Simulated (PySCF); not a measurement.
Values are calculated unless marked as measured or tabulated.
# CH9FGeNSi2

The system: CH9FGeNSi2, a small molecule (built as: Ge site whose three back bonds go to NHSiH3, CH2SiH3, F); neutral, doublet. The structure, one conformer, was relaxed in the gas phase by PBE0-D3(BJ)/def2-SVP. No frequency run checks that it is a minimum.

SMILES: [F][Ge]([CH2][SiH3])[NH][SiH3]

Coordinates in Å:
```
Ge1    -1.110   -1.198    0.622
N2     -1.149    0.627    0.873
Si3     0.030    1.598    1.713
C4      0.465   -1.653   -0.476
Si5     0.812   -0.317   -1.766
F6     -2.515   -1.418   -0.410
H7     -2.071    1.027    0.708
H8     -0.429    2.042    3.067
H9      1.241    0.737    1.877
H10     0.385    2.819    0.928
H11     0.245   -2.622   -0.953
H12     1.336   -1.794    0.184
H13    -0.445    0.066   -2.473
H14     1.796   -0.826   -2.773
H15     1.398    0.888   -1.107
```

EPR values by unrestricted B3LYP, IGLO-III on C F N Si, def2-TZVP-core on Ge, pcH-1 on H (-core: s and p functions uncontracted, three tight s functions added).

Problem. Predict g and the largest hyperfine couplings. Where does the spin sit?

Solution. g = 1.9910, 2.0024, 2.0069. The spin sits on Ge1 (64 %, bonded to 1 C + 1 F + 1 N) by Mulliken populations.
| atom | isotope | isotropic (MHz) | dipolar, principal values (MHz) |
| --- | --- | --- | --- |
| F6 | 19F | 183.0 | -118.0, -111.2, 229.2 |
| Ge1 | 73Ge | -314.1 | -46.2, 22.4, 23.8 |
| C4 | 13C | 99.1 | -16.5, -16.2, 32.7 |
| N2 | 14N | 20.1 | -8.2, -8.1, 16.3 |
| H14 | 1H | 22.6 | -1.6, -0.3, 1.8 |
| H11 | 1H | -11.8 | -8.9, -1.5, 10.4 |

Problem. How do the isotropic couplings move with BHandHLYP?

Solution. F6 183.0 to 205.5 MHz, Ge1 -314.1 to -333.7 MHz, C4 99.1 to 101.0 MHz, N2 20.1 to 22.6 MHz.

Hyperfine couplings lack scalar relativity, which matters from Cu on.

Run times: two timed runs behind this (inputs of 15 atoms) took 4.3 min of wall time each, on one thread of Arm Neoverse V2. The hosts were shared, so the times are rough.
